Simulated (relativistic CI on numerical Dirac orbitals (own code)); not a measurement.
**Ds XCIII: q coefficients and field-shift factors**

These numbers are calculated, not measured: Dirac-Coulomb-Breit CI, orbitals from a KLI potential per configuration, derivatives by finite differences, unscaled Slater integrals, QED left out (own radial code, finite nucleus).

Configurations in the expansion (outside the closed core [Ne]): 3s²3p⁶, 3s²3p⁵3d, 3s3p⁶3d, 3s²3p⁵4s, 3p⁶3d², 3p⁵3d³, 3p⁵3d²4s. Double excitations out of closed p, d and f shells are left out; levels of such configurations are missing from the list, as are those of other unlisted configurations, and high levels can miss mixing partners.

With x = (α/α₀)² − 1 an excitation energy changes as ω = ω₀ + qx; K = 2q/ω₀ is the relative enhancement. Terms are leading LS components, so labels can repeat. The field-shift factor is F = δν/δ⟨r²⟩ for the transition from the lowest level.

Lowest level 3s²3p⁶ ¹S0.

| Level | ω₀ (cm⁻¹) | q (cm⁻¹) | F (GHz/fm²) |
| --- | --- | --- | --- |
| 3s²3p⁵3d ³P°0 | 3285364 | 438700 | 690 |
| 3s²3p⁵3d ³P°1 | 3455091 | 441600 | 700 |
| 3s²3p⁵3d ³F°3 | 3462295 | 403400 | 694 |
| 3s²3p⁵3d ³D°2 | 3531578 | 427800 | 700 |
| 3s²3p⁵3d ³F°4 | 7285458 | 4.524e+06 | 1630 |
| 3s²3p⁵3d ¹D°2 | 7370646 | 4.548e+06 | 1640 |
| 3s²3p⁵3d ³D°3 | 7513748 | 4.552e+06 | 1650 |
| 3s²3p⁵3d ¹P°1 | 7905915 | 4.594e+06 | 1630 |
| 3s²3p⁵3d ³F°2 | 24679206 | 3.711e+07 | -58900 |
| 3s²3p⁵3d ³D°1 | 25212649 | 3.73e+07 | -59100 |
| 3s3p⁶3d ³D1 | 28194352 | 3.778e+07 | -288000 |
| 3s3p⁶3d ³D2 | 28299496 | 3.781e+07 | -288000 |
| 3s²3p⁵3d ³P°2 | 28641919 | 4.131e+07 | -58000 |

At this charge energies of transitions that change n are usually good to better than 1 %, and those within a shell (Δn = 0) to a few per cent.

Question: Which transition from the lowest level has the largest |K|?

Answer: 3s²3p⁵3d ³F°2 at 24679206 cm⁻¹, K = 3.01.
